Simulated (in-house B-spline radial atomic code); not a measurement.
Successive ionisation energies of uranium; each step leads to the configuration of the next row (after the last: [Xe] 4f14 5d10 6s1). Dirac energy differences include first-order Breit, QED and recoil terms. NIST's values go from ground level to ground level; the uncertainty of those that are theory runs from under 0.1 % in few-electron ions to several per cent in heavy many-electron ones. Computed with a B-spline radial code for spherical atoms: Dirac-Hartree-Fock, jj configuration that fills j = l - 1/2 first, finite nuclei.

A number in brackets counts the electrons of a j subshell.

```csv
ion,configuration,ionisation energy (eV),tabulated value (eV),tabulated kind,computed minus tabulated (eV),highest orbital,largest mean radius (bohr)
U7+,[Xe] 4f14 5d10 6s2 6p1/2(2) 6p3/2(3),101.82,101,tabulated theory,0.82,6p3/2,1.6488
U8+,[Xe] 4f14 5d10 6s2 6p1/2(2) 6p3/2(2),115.56,116,tabulated theory,-0.44,6p3/2,1.6199
U9+,[Xe] 4f14 5d10 6s2 6p1/2(2) 6p3/2(1),129.65,128.9,tabulated theory,0.75,6p3/2,1.5929
U10+,[Xe] 4f14 5d10 6s2 6p1/2(2),157.06,158,tabulated theory,-0.94,6p1/2,1.4411
U11+,[Xe] 4f14 5d10 6s2 6p1/2(1),173.59,173,tabulated theory,0.59,6p1/2,1.4182
U12+,[Xe] 4f14 5d10 6s2,209.35,210,tabulated theory,-0.65,6s1/2,1.3164
```

Time and hardware: 7 timed runs behind this needed 1.1 to 1.7 s of wall time each (median 1.5 s), on one thread (processor not recorded).
